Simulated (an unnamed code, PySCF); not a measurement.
Si(F)2(Me)2 (C2H6F2Si), SMILES C[Si](C)(F)F. Atoms are numbered in the order given.

```xyz
11

C      1.4314     1.1448     0.1736
Si     0.0007    -0.0204    -0.0169
C     -1.5636     0.4886     0.8402
F      0.4432    -1.4879     0.5268
F     -0.3089    -0.2163    -1.6014
H      1.1829     2.1395    -0.2298
H      2.3159     0.7685    -0.3641
H      1.7011     1.2638     1.2353
H     -2.3591    -0.2551     0.6750
H     -1.9193     1.4603     0.4617
H     -1.4027     0.5825     1.9261
```
Charge 0, spin multiplicity 1.

The structure is a stationary point at B3LYP-D3(BJ)/def2-SVP.

Two levels are set side by side: PBE-D3(BJ)/def2-SVP (unnamed code) and B3LYP-D3(BJ)/def2-SVP (unnamed code). Each level has its own optimised geometry; the coordinates shown are those of the second. Frequencies come from the Hessian of PySCF at each geometry. Differences are taken from unrounded values.

```
quantity                            B3LYP-D3(BJ)
----------------------------------  ------------
mean bond length (Å)                       1.357
bond C1–Si2 (Å)                            1.855
bond Si2–C3 (Å)                            1.855
bond Si2–F4 (Å)                            1.626
bond Si2–F5 (Å)                            1.626
bond C1–H6 (Å)                             1.102
bond C1–H7 (Å)                             1.101
bond C1–H8 (Å)                             1.102
bond C3–H9 (Å)                             1.101
bond C3–H10 (Å)                            1.102
bond C3–H11 (Å)                            1.102
highest harmonic wavenumber (cm⁻¹)          3132
mean harmonic wavenumber (cm⁻¹)             1288
zero-point energy (kcal/mol)               49.73
```

What does PBE-D3(BJ) give, and how far is it from B3LYP-D3(BJ)? (An estimate is asked for; the answer gives what the named calculation found.)


```tsv
quantity	PBE-D3(BJ)	PBE-D3(BJ) minus B3LYP-D3(BJ)
mean bond length (Å)	1.365	0.008
bond C1–Si2 (Å)	1.861	0.006
bond Si2–C3 (Å)	1.861	0.006
bond Si2–F4 (Å)	1.638	0.012
bond Si2–F5 (Å)	1.638	0.012
bond C1–H6 (Å)	1.109	0.007
bond C1–H7 (Å)	1.108	0.007
bond C1–H8 (Å)	1.109	0.007
bond C3–H9 (Å)	1.108	0.007
bond C3–H10 (Å)	1.109	0.007
bond C3–H11 (Å)	1.109	0.007
highest harmonic wavenumber (cm⁻¹)	3087	-45
mean harmonic wavenumber (cm⁻¹)	1257	-31
zero-point energy (kcal/mol)	48.52	-1.20
```

Exact exchange shortens and stiffens bonds; PBE has none. Differences between two approximate levels are no errors against the true value.
